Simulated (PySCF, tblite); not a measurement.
Isomers of C7H8ClFSi, one GFN2-xTB conformer each. Single-point energies are computed at PBE0/pcSseg-1 (PySCF, gas phase, no added dispersion term), electronic only.

```
                           SMILES  GFN2-xTB relative energy (kJ/mol)
C#C[C@@]1(Cl)C([SiH2]F)=C[C@@H]1C                                0.0
        C/C=C/C1=C(F)[SiH2]C=C1Cl                               56.3
```

Conformers: `[CH:1]#[C:2][C@@:3]1([Cl:4])[C:5]([SiH2:6][F:7])=[CH:8][C@@H:9]1[CH3:10]` with C3–C5–Si6–F7 170°; `[CH3:1]/[CH:2]=[CH:3]/[C:4]1=[C:5]([F:6])[SiH2:7][CH:8]=[C:9]1[Cl:10]` with C2–C3–C4–C5 2°.

Question: What does PBE0/pcSseg-1 give for the same structures?

Answer: 
| SMILES | PBE0/pcSseg-1 E (Eh) | PBE0/pcSseg-1 (kJ/mol) | GFN2-xTB (kJ/mol) | point group |
| --- | --- | --- | --- | --- |
| C/C=C/C1=C(F)[SiH2]C=C1Cl | -1120.26793 | 0.0 | 56.3 | – |
| C#C[C@@]1(Cl)C([SiH2]F)=C[C@@H]1C | -1120.26033 | 19.9 | 0.0 | C1 |

GFN2-xTB puts C#C[C@@]1(Cl)C([SiH2]F)=C[C@@H]1C lowest instead. As drawn, the higher has a four-membered ring, a C≡C bond and an Si–F bond, which the lower lacks.

Question: Which frontier levels, dipoles and rotational constants go with these structures?

Answer: 
```
                           SMILES  HOMO (eV, PBE0/pcSseg-1)  LUMO (eV)  dipole (D)       A, B, C (MHz)
        C/C=C/C1=C(F)[SiH2]C=C1Cl                     -6.24      -1.93        0.67  1099, 810.0, 470.2
C#C[C@@]1(Cl)C([SiH2]F)=C[C@@H]1C                     -7.91      -1.03        1.79  1274, 691.6, 619.3
```

Question: What happens when harmonic zero-point energies from GFN2-xTB frequencies are added?

Answer: 
```csv
SMILES,ZPE (kJ/mol),electronic (kJ/mol),with ZPE (kJ/mol)
C/C=C/C1=C(F)[SiH2]C=C1Cl,321.1,0.0,0.0
C#C[C@@]1(Cl)C([SiH2]F)=C[C@@H]1C,318.7,19.9,17.5
```

The zero-point energies span 2.4 kJ/mol. The order is unchanged.

Wall times with 18 atoms in the input: PBE0/pcSseg-1 NMR shielding in PySCF (2 runs), 94 s to 2 min each. They ran on one thread of Arm Neoverse N1. Each time covers all that its run computed. The hosts were shared with other jobs, which can slow a run.
